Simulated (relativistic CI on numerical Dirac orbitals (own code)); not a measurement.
# Cf5+ (5f7) in a crystal field

Calculated by Dirac-Coulomb-Breit CI, separate exchange-only KLI orbitals for each configuration, a model potential for QED, valence Slater integrals scaled by 0.85, one configuration in a parametric crystal field (own radial code).

Field parameters in Wybourne normalisation. The field is a parameter set, without covalency.

S is read from ⟨S²⟩ = S(S + 1).

Powder χT (cm³ K mol⁻¹) by Van Vleck's formula, with temperature-independent terms:

```csv
Field,2 K,5 K,10 K,20 K,50 K,100 K,200 K,300 K
"C2v, B20 = -810, B22 = -1490, B40 = 3610, B42 = 1640, B44 = 1970, B60 = 990, B62 = -630, B64 = -990, B66 = -1720 cm⁻¹",5.69,6.05,6.43,6.72,7.02,7.14,7.19,7.2
"D3h, B20 = -260, B40 = -3080, B60 = -3640, B66 = -210 cm⁻¹",4.35,5.31,6.37,6.96,7.17,7.2,7.2,7.21
```

Question: For C2v, B20 = -810, B22 = -1490, B40 = 3610, B42 = 1640, B44 = 1970, B60 = 990, B62 = -630, B64 = -990, B66 = -1720 cm⁻¹: what effective moment follows at 300 K?

Answer: μ_eff = √(8χT) = 7.59 μB. The LS value g√(J(J + 1)) of the free ion's 8S°_7/2 level is 7.94 μB. The level holds only 74 % of that term, so intermediate coupling accounts for much of any difference.
